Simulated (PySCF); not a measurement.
CH₅Si, charge +1, singlet, at a GFN2-xTB geometry (a state made from the parent by changing its charge); PBE0/6-311G** (PySCF).

Here is a job for PySCF.
```python
from pyscf import gto, scf, dft

mol = gto.M(
    atom='''
C    -1.194763   -0.177288   -0.004768
Si    0.651730    0.095631    0.001613
H    -1.691423    0.430233   -0.767997
H    -1.453261   -1.224363   -0.198556
H    -1.643892    0.094632    0.955005
H     1.230790    1.433406    0.036333
H     1.602142   -1.009007   -0.018754
''',
    basis='6-311g**',
    charge=1,
    spin=0,
    verbose=5,
)

mf = dft.RKS(mol)
mf.xc = 'pbe0'
mf.kernel()
mf.analyze()
```

Question: What does PySCF print? Leave out banner, timings and long lists.

Answer: 
```
PySCF version 2.14.0

[INPUT] verbose = 5
[INPUT] max_memory = 4000
[INPUT] num. atoms = 7
[INPUT] num. electrons = 24
[INPUT] charge = 1
[INPUT] spin (= nelec alpha-beta = 2S) = 0
[INPUT] symmetry False subgroup None
[INPUT] Mole.unit = angstrom
[INPUT] Symbol           X                Y                Z      unit          X                Y                Z       unit  Magmom
[...]
[INPUT] ---------------- BASIS SET ----------------
[INPUT] l, kappa, [nprim/nctr], expnt,             c_1 c_2 ...
[INPUT] C
[...]
                                682.024           0.0152306
                                154.973           0.0761269
                                44.4553           0.260801
                                13.029            0.616462
                                1.82773           0.221006
[...]
                                4.80331           0.919999
                                1.45933           -0.00303068
[...]
                                4.80331           0.237594
                                1.45933           0.815854
[...]
[INPUT] H
[...]
                                5.09479           0.190373
                                1.15879           0.852161
[...]
[INPUT] Si
[...]
                                10354.94          0.005932
                                2333.8796         0.031088
                                657.14295         0.124967
                                214.30113         0.386897
                                77.629168         0.554888
[...]
                                30.630807         0.627765
                                12.801295         0.247623
[...]
                                78.900366         0.068299
                                24.98815          0.290958
                                9.219711          0.732117
[...]
                                1.45131           0.439148
[...]
nuclear repulsion = 55.8327301516404
number of shells = 40
number of NR pGTOs = 116
number of NR cGTOs = 74
basis = 6-311g**
ecp = {}

******** <class 'pyscf.dft.rks.RKS'> ********
method = RKS
initial guess = minao
damping factor = 0
level_shift factor = 0
DIIS = <class 'pyscf.scf.diis.CDIIS'>
diis_start_cycle = 1
diis_space = 8
diis_damp = 0
SCF conv_tol = 1e-09
SCF conv_tol_grad = None
SCF max_cycles = 50
direct_scf = True
direct_scf_tol = 1e-13
XC library pyscf.dft.libxc version 7.1.2
    S. Lehtola, C. Steigemann, M. J. T. Oliveira, and M. A. L. Marques,  SoftwareX 7, 1–5 (2018)
[...]
converged SCF energy = -330.11911738406
Total Energy =                        -330.119117384060473
[...]
1 Si 6pz        -0.02225  -0.00558   0.00002  -0.00000
1 Si 3dxy       -0.03620   0.00816   0.00562  -0.00031
1 Si 3dyz       -0.00031  -0.00076  -0.00008  -0.00031
1 Si 3dz^2      -0.00010   0.00564  -0.00916   0.00869
1 Si 3dxz       -0.00081   0.00009   0.00008  -0.00002
1 Si 3dx2-y2     0.01165   0.02327   0.01908  -0.00120
2 H 1s           0.00008  -0.00040   0.00636   0.00008
2 H 2s          -0.00496   0.00018   0.01139  -0.00047
2 H 3s           0.00066  -0.00093  -0.03503   0.00210
2 H 2px         -0.00312   0.00212   0.02696  -0.00207
2 H 2py          0.00173   0.00729  -0.04099  -0.00060
2 H 2pz          0.00087  -0.00829   0.05062   0.00017
3 H 1s          -0.00014  -0.00042   0.00634   0.00008
3 H 2s           0.00780   0.00015   0.01118  -0.00048
3 H 3s          -0.00123  -0.00112  -0.03507   0.00196
3 H 2px          0.00428   0.00406   0.01111  -0.00215
3 H 2py          0.00141  -0.01052   0.06810  -0.00004
3 H 2pz         -0.00033  -0.00220   0.01281   0.00001
4 H 1s           0.00004  -0.00039   0.00637   0.00009
4 H 2s          -0.00271  -0.00008   0.01161  -0.00049
4 H 3s           0.00031  -0.00075  -0.03505   0.00219
4 H 2px         -0.00188   0.00289   0.02389  -0.00210
4 H 2py          0.00246   0.00372  -0.01886  -0.00048
4 H 2pz         -0.00041   0.01009  -0.06379  -0.00030
5 H 1s           0.00165   0.00096   0.00046   0.00059
5 H 2s           0.00232  -0.00375   0.00305   0.00129
5 H 3s          -0.00427  -0.00186  -0.00142  -0.00305
5 H 2px         -0.02302  -0.01399   0.00315  -0.00381
5 H 2py         -0.05264  -0.02910  -0.00307  -0.00806
5 H 2pz         -0.00138  -0.00076  -0.00006  -0.00020
6 H 1s          -0.00160   0.00105   0.00046   0.00059
6 H 2s          -0.00376  -0.00375   0.00387   0.00116
6 H 3s           0.00436  -0.00211  -0.00136  -0.00300
6 H 2px          0.03658  -0.02410   0.00233  -0.00602
6 H 2py         -0.04230   0.02584   0.00376   0.00657
6 H 2pz         -0.00077   0.00047   0.00009   0.00013
 ** Mulliken pop on meta-lowdin orthogonal AOs  **
 ** Mulliken pop  **
 ** Mulliken atomic charges  **
charge of    0C =     -0.57471
charge of    1Si =      0.97914
charge of    2H =      0.19709
charge of    3H =      0.18731
charge of    4H =      0.20209
charge of    5H =      0.00405
charge of    6H =      0.00503

WARN: System has nonzero charge 1; the dipole moment is origin-dependent.
Location of origin: [0. 0. 0.]

Dipole moment(X, Y, Z, Debye):  1.12303,  0.20391,  0.02272
```
